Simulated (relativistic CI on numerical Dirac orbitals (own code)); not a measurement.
**What each ingredient does to the levels of Ts⁸⁸⁺**

Base calculation: Dirac-Coulomb-Breit CI, separate exchange-only KLI orbitals for each configuration, model QED, unscaled Slater integrals.

Configuration list (outside the closed core [Ar]): 3d¹⁰4s, 3d¹⁰4p, 3d¹⁰4d, 3d¹⁰4f, 3d¹⁰5s, 3d¹⁰5p, 3d⁹4s², 3d¹⁰5d, 3d⁹4p², 3d⁸4s4p², 3d¹⁰5f, 3d¹⁰5g, 3d⁹4s4p, 3d⁹4p4d, 3d¹⁰6s, 3d⁸4s4d². Levels of other configurations are missing.

Variants: (1) configuration mixing switched off; (2) one mean potential for all configurations. Shifts of the energy above 3d¹⁰4s ²S1/2, in eV, for the lowest level and the first level of each name with at least 55 % of one term (blank where a level changes its place among those of its configuration and J or its character, or is not in the variant):

| Level | Base | Δ(1) | Δ(2) |
| --- | --- | --- | --- |
| 3d¹⁰4s ²S1/2 | 0.00 | 0.00 | 0.00 |
| 3d¹⁰4p ²P°1/2 | 217.57 | -0.27 | -0.01 |
| 3d¹⁰4p ²P°3/2 | 1497.94 | -0.65 | 0.00 |
| 3d¹⁰4d ²D3/2 | 1803.32 | -0.85 | -0.44 |
| 3d¹⁰4d ²D5/2 | 2021.52 | -0.89 | -0.44 |
| 3d¹⁰4f ²F°5/2 | 2326.25 | -0.87 | -1.03 |
| 3d¹⁰4f ²F°7/2 | 2397.33 | -0.90 | -1.02 |
| 3d¹⁰5s ²S1/2 | 3753.25 | -1.04 | -1.03 |
| 3d¹⁰5p ²P°1/2 | 3859.27 | -1.02 | -0.89 |
| 3d⁹4s² ²D5/2 | 4166.43 | +1.18 | -2.51 |
| 3d¹⁰5p ²P°3/2 | 4469.72 | -0.92 | -1.00 |
| 3d¹⁰5d ²D3/2 | 4618.43 | -1.02 | -1.16 |
| 3d¹⁰5d ²D5/2 | 4726.78 | -0.98 | -1.18 |
| 3d⁹4s² ²D3/2 | 4746.13 | +1.16 | -1.84 |

At this charge energies of transitions that change n are usually good to better than 1 %, and those within a shell (Δn = 0) to a few per cent.

Ionisation energy from the two ground configurations alone: base 9336.86 eV.

LS names give the leading component of a level, which can be under half, so a name can repeat, a term be missing and a line seem to break the LS rules.

Cost: 3 timed runs behind this took 0.7 to 1 s of wall time each, on one thread (processor not recorded).
